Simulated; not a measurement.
Lr97+, 6 electrons, occupied as [He] 2s2 2p2. Calculated with a radial shooting solver on a logarithmic mesh with Libxc functionals: scalar-relativistic Kohn-Sham, exchange-only B88, spin-polarised, spherical densities, point nucleus; open shells are filled with parallel spins first (spin-orbit coupling, left out, can overturn this in heavy ions).

Unscreened Slater integrals over Kohn-Sham orbitals (cm^-1). They are taken over the spin-up orbitals.

| integral | value |
|---|---|
| F0(2p,2p) | 4478000 |
| F2(2p,2p) | 2099200 |
| F0(2p,2s) | 4340400 |
| G1(2p,2s) | 2551800 |
| F0(2p,1s) | 6154100 |
| G1(2p,1s) | 1144600 |
| F0(2s,2s) | 4281300 |
| F0(2s,1s) | 6188900 |
| G0(2s,1s) | 714120 |
| F0(1s,1s) | 1.8783e+07 |

Derived for the open shells (J is the average intra-shell exchange parameter used in DFT+U). 2p: J = F2/5 = 419800 cm^-1.

Run time: the calculation behind this took 0.1 s (wall time) on one thread (processor not recorded).
